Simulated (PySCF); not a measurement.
**Bh⁷⁰⁺: ionisation energy**

Bh⁷⁰⁺ [Kr] 4d1 [4d3/2^1, M_J = 3/2] → Bh⁷¹⁺ [Kr], as a difference of total energies. All numbers are calculated (PySCF 2.14, the two-component X2C-1e Hamiltonian, in an even-tempered Gaussian basis (15 s from 14 bohr⁻², ratio 2.8; 14 p from 19 bohr⁻², ratio 2.8; 9 d from 19 bohr⁻², ratio 2.8; 3 f from 66 bohr⁻², ratio 3)). Correlated levels: [Ar] 3d10 frozen; the 86 highest virtual spinors dropped. "Screened" scales the spin-orbit matrix elements by Boettger's factors to mimic the two-electron term; Breit and QED terms are absent.

| method | ionisation energy (eV) |
| --- | --- |
| GHF (spin-free) | 5090.2 |
| GMP2 (spin-free) | 5089.9 |
| GHF (screened spin-orbit) | 5166.9 |
| GMP2 (screened spin-orbit) | 5166.8 |

Breit and QED terms and the two-electron picture change are absent.

The spin-free rows lack the spin-orbit shift.

For comparison: 5170 ± 60 eV (theoretical estimate listed by NIST; NIST Atomic Spectra Database, ionization energies).
